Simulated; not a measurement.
Total energies of [closo-2,10-CNB8]+ (CH10B8N⁺) from the program at ωB97X-V/def2-TZVP, gas phase (1 Eh = 27.2114 eV = 2625.5 kJ/mol). The reference geometry is relaxed at r2SCAN-D4/def2-SVP.

```tsv
state	geometry	energy (Eh)
charge 1 singlet	reference	-297.55767
charge 2 doublet	reference	-296.98400
charge 0 doublet	reference	-297.73624
```

Q: Work out the vertical ionisation energy to the doublet.

A: E(charge 2 doublet) − E(charge 1 singlet) = -296.98400 − (-297.55767) = 0.57367 Eh = 15.61 eV. For comparison, −ε of the highest occupied level is 15.90 eV at this level, 0.29 eV more.

Q: Work out the vertical electron affinity, to the doublet.

A: E(charge 1 singlet) − E(charge 0 doublet) = -297.55767 − (-297.73624) = 0.17857 Eh = 4.86 eV.

Q: Give the fundamental gap IE − EA, the Mulliken electronegativity (IE + EA)/2 and the hardness (IE − EA)/2.

A: From the values in Eh: IE − EA = 0.57367 − 0.17857 = 0.39510 Eh = 10.75 eV; (IE + EA)/2 = 10.23 eV; (IE − EA)/2 = 5.38 eV. The HOMO–LUMO gap of the same run is 11.28 eV, 0.53 eV larger than the fundamental gap.

Time and hardware: 3 timed runs behind this (wB97X-V/def2-TZVP single point; inputs of 20 atoms) needed 32 s to 3.7 min of wall time each, on 6 threads of Intel Xeon at 2.5 GHz. The hosts were shared with other jobs. The program was a development build.
